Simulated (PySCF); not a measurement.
Compound: C2H2BF2O (charge +1).
SMILES with atom numbers: `[O+:1]#[C:2][CH2:3][B:4]([F:5])[F:6]` (hydrogens: H7, H8 on C3)

The calculation used core-valence-separated Tamm–Dancoff BHandHLYP/aug-pcX-1 (pcseg-1 on H) in PySCF, non-relativistic, gas phase, PBE0-D3(BJ)/def2-SVP geometry. The energies are unshifted.

(1) List the fluorine K-edge absorption lines.

(2) Give energies, oscillator strengths and core holes at the B K edge.

(3) Give energies, oscillator strengths and core holes at the C K edge.

Answers

(1) 
```
E (eV)       f  core hole on  main final orbital
684.85  0.0195            F6       LUMO+3 (90 %)
684.91  0.0198            F5       LUMO+3 (91 %)
685.46  0.0006            F5       LUMO+1 (98 %)
685.53  0.0043            F6       LUMO+1 (96 %)
685.60  0.0003            F5         LUMO (96 %)
685.85  0.0001            F6         LUMO (97 %)
687.16  0.0038            F5       LUMO+2 (74 %)
687.35  0.0022            F6       LUMO+2 (70 %)
689.04  0.0007            F6       LUMO+5 (48 %)
689.07  0.0060            F5       LUMO+5 (56 %)
689.27  0.0084            F6       LUMO+7 (45 %)
```

The first line with a tenth or more of the strongest one's intensity is at 684.85 eV (f = 0.019), with the hole on F6 (boron-bound fluorine). The strongest listed is at 684.91 eV (f = 0.020; F5).

(2) 
```
E (eV)       f  core hole on  main final orbital
190.30  0.1021            B4       LUMO+3 (89 %)
192.05  0.0166            B4       LUMO+1 (97 %)
192.61  0.0000            B4        LUMO (100 %)
194.43  0.0005            B4       LUMO+2 (80 %)
196.38  0.0042            B4       LUMO+5 (54 %)
196.64  0.0169            B4       LUMO+7 (61 %)
196.88  0.0011            B4       LUMO+4 (95 %)
```

The first line with a tenth or more of the strongest one's intensity is at 190.30 eV (f = 0.102), with the hole on B4 (three-coordinate boron). It is also the strongest listed.

(3) 
```tsv
E (eV)	f	core hole on	main final orbital	polarisation
284.78	0.0003	C3	LUMO (99 %)	–
284.87	0.0024	C3	LUMO+1 (99 %)	–
285.06	0.0884	C2	LUMO (94 %)	across the triple bond
285.20	0.0889	C2	LUMO+1 (95 %)	across the triple bond
287.33	0.0275	C3	LUMO+2 (66 %)	–
287.44	0.0049	C3	LUMO+3 (92 %)	–
288.10	0.0432	C3	LUMO+7 (31 %)	–
288.97	0.0483	C3	LUMO+4 (61 %)	–
290.01	0.0350	C3	LUMO+6 (52 %)	–
290.60	0.0012	C3	LUMO+5 (62 %)	–
291.01	0.0092	C3	LUMO+8 (44 %)	–
```

The first line with a tenth or more of the strongest one's intensity is at 285.06 eV (f = 0.088), with the hole on C2 (triply bonded carbon), polarised across the triple bond: a 1s→π* resonance. The strongest listed is at 285.20 eV (f = 0.089; C2).

Roots within 0.03 eV whose holes lie on the same, on equivalent or on shared atoms are summed into one line, and the highest roots are left out, as the search may have cut off their partners. Final orbitals are the ground state's empty Kohn–Sham orbitals. A dash: too weak, shared between unlike atoms, or no plane or axis to refer to.

**Question.** What are the wavelength and the wavenumber of the 687.35 eV line?

**Answer.** λ = 12398.42 eV Å/687.35 eV = 18.038 Å; 5.5439 × 10⁶ cm⁻¹.

Only the lowest roots of each edge were sought.

Shape of the structure used: `[O+:1]#[C:2][CH2:3][B:4]([F:5])[F:6]`: C2–C3–B4–F5 1°.

One conformer stands for the species.

The PySCF run behind this (8 atoms in its input) took 22 s (wall time) on one thread of Arm Neoverse N1, with a peak memory of 0.82 GiB. The host was shared with other jobs.
